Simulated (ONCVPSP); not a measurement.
**Cr (Z = 24): ONCV pseudisation with PBEsol, non-relativistic reference atom.**

```json
{
  "Element": "Cr (Z = 24)",
  "Generator": "ONCVPSP 4.0.1",
  "Type": "optimised norm-conserving Vanderbilt (ONCV)",
  "Functional": "PBEsol",
  "Relativity": "non-relativistic",
  "Frozen core": "[Ne] 3s2",
  "Valence charge": "12",
  "Reference configuration": "3p6 3d5 4s1",
  "Partial waves": "4s: rc 2.20 bohr, ncon 4, nbas 8, qcut 3.2 1/bohr, 2 projectors, debl 1.3 Ha; 3p: rc 1.15 bohr, ncon 3, nbas 7, qcut 9.6 1/bohr, 3 projectors, debl 1.7 Ha; 3d: rc 2.10 bohr, ncon 4, nbas 9, qcut 6.4 1/bohr, 1 projector",
  "Local potential": "polynomial inside 0.80 bohr (lpopt 5, dvloc0 2 Ha)",
  "Core correction": "Teter function, fcfact 2.25, rcfact 1.15"
}
```

All-electron outer shells of the reference configuration (PBEsol, non-relativistic, ld1.x):

| shell | level (eV) | outermost node (bohr) | outermost maximum (bohr) |
| --- | --- | --- | --- |
| 3s | -72.29 | 0.36 | 0.79 |
| 3p | -45.00 | 0.33 | 0.80 |
| 4s | -3.92 | 1.13 | 2.78 |
| 3d | -3.01 | – | 0.84 |

What the tests gave:

| Quantity | Value |
| --- | --- |
| Cutoffs needed | 26 Ha and 30 Ha (the cutoffs (Ha) at which the residual kinetic energy of the hardest occupied pseudo-wave falls to 1 and 0.1 mHa per electron) |
| Ghost test | ghosts flagged at negative energy: s at -53.5 eV; GHOST(+) flagged for s at 221.0 eV; a true bound ghost makes a file unfit for plane-wave use |
| Configuration tests | 3 of 4 tests not solved or not reliable |
| rms error of d²Exc/dni dnj | 3.75 mHa without and 3.12 mHa with the model core |

Generation and tests took about 2.5 s on one core of a shared server CPU.
